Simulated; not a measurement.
Input:

Input:
```yaml
crystal:
  periodic: [false, false, false]
  atoms:
    - {symbol: C, position_ang: [0.05376432, -0.05495473, 0.69375621]}
    - {symbol: F, position_ang: [0.56897243, 0.96305033, -0.20189947]}
    - {symbol: F, position_ang: [-0.60481531, -0.92641384, -0.26060467]}
basis:
  gaussian:
    orbitals: def2-TZVPD
hamiltonian:
  xc: {name: B2PLYP}
total_charge: -1
magnetization: {spin_polarized: true, initial_magnetization: 1}
correlation: {electrons: outside_noble_gas}
```

### Question
Predict the final energy.

### Answer
-237.68021 Eh (B2PLYP/def2-TZVPD). The basis has 117 functions.
